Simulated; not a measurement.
Values are calculated unless marked as measured or tabulated.
Species: Cn XIII. Configuration: [Rn] 5f(5/2: 6, 7/2: 7) 6d(3/2: 1, 5/2: 0) (not the ground configuration). Code: a radial shooting solver on a logarithmic mesh with Libxc functionals. Model: Dirac Kohn-Sham, PBE, spin-unpolarised, spherical densities, finite nucleus; Fermi nuclear charge, rms radius 6.07 fm (estimated from 0.836 A^(1/3) + 0.57 fm).

X-ray form factor f0, the Fourier transform of the density (f0(0) = 100):

| sin(theta)/lambda (1/angstrom) | f0 (electrons) |
|---|---|
| 0.05 | 99.502 |
| 0.1 | 98.044 |
| 0.15 | 95.727 |
| 0.2 | 92.702 |
| 0.25 | 89.151 |
| 0.3 | 85.263 |
| 0.4 | 77.157 |
| 0.5 | 69.449 |
| 0.6 | 62.669 |
| 0.8 | 52.132 |
| 1 | 44.661 |
| 1.25 | 37.916 |
| 1.5 | 32.818 |
| 2 | 24.994 |

Run time: the run behind this took 0.15 s of wall time on one thread (processor not recorded).
